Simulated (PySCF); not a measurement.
Results of a calculation; reference values are marked as such.
## GaSiAs2H6

The system: GaSiAs2H6, a small molecule (built as: end group SiH2); neutral, doublet. The structure, one conformer, was relaxed in the gas phase by PBE0-D3(BJ)/def2-SVP. No frequency run checks that it is a minimum.

SMILES: [SiH2][Ga]([AsH2])[AsH2]

```xyz
10

As    1.532    0.523    1.954
Ga    0.303    0.139   -0.100
As   -0.314    1.991   -1.536
Si    0.109   -2.056   -0.925
H     0.521    1.555    2.442
H     0.834   -0.625    2.674
H    -0.930    2.771   -0.380
H    -1.641    1.344   -1.918
H     0.329   -3.266   -0.076
H    -0.701   -2.401   -2.133
```
(Å; atoms numbered from 1)

EPR values by unrestricted B3LYP, IGLO-III on Si, def2-TZVP-core on As Ga, pcH-1 on H (-core: s and p functions uncontracted, three tight s functions added).

Task: Predict g and the largest hyperfine couplings. Where does the spin sit?

Result: g = 1.9997, 2.0006, 2.0176. The spin sits on Si4 (94 %, bonded to 1 Ga + 2 H) by Mulliken populations.
```json
{"atom": "Si4", "isotope": "29Si", "isotropic (MHz)": "-144.5", "dipolar, principal values (MHz)": "-159.5, 78.9, 80.6"}
{"atom": "Ga2", "isotope": "69Ga", "isotropic (MHz)": "-8.6", "dipolar, principal values (MHz)": "-43.2, -23.6, 66.8"}
{"atom": "H9", "isotope": "1H", "isotropic (MHz)": "-28.3", "dipolar, principal values (MHz)": "-10.3, 2.6, 7.7"}
{"atom": "H10", "isotope": "1H", "isotropic (MHz)": "-27.8", "dipolar, principal values (MHz)": "-10.3, 2.6, 7.7"}
{"atom": "As1", "isotope": "75As", "isotropic (MHz)": "20.0", "dipolar, principal values (MHz)": "-7.3, -3.4, 10.6"}
{"atom": "As3", "isotope": "75As", "isotropic (MHz)": "17.6", "dipolar, principal values (MHz)": "-7.6, -3.9, 11.5"}
```

Task: How do the isotropic couplings move with BHandHLYP?

Result: Si4 -144.5 to -174.9 MHz, Ga2 -8.6 to -19.9 MHz, H9 -28.3 to -30.5 MHz, H10 -27.8 to -30.0 MHz.

Hyperfine couplings lack scalar relativity, which matters from Cu on.

The 2 runs behind this took 17 min in all, one thread each of AMD EPYC 7R43 64-Core on a shared host, launched as `OMP_NUM_THREADS=1 python cluster_run.py task.json out`.
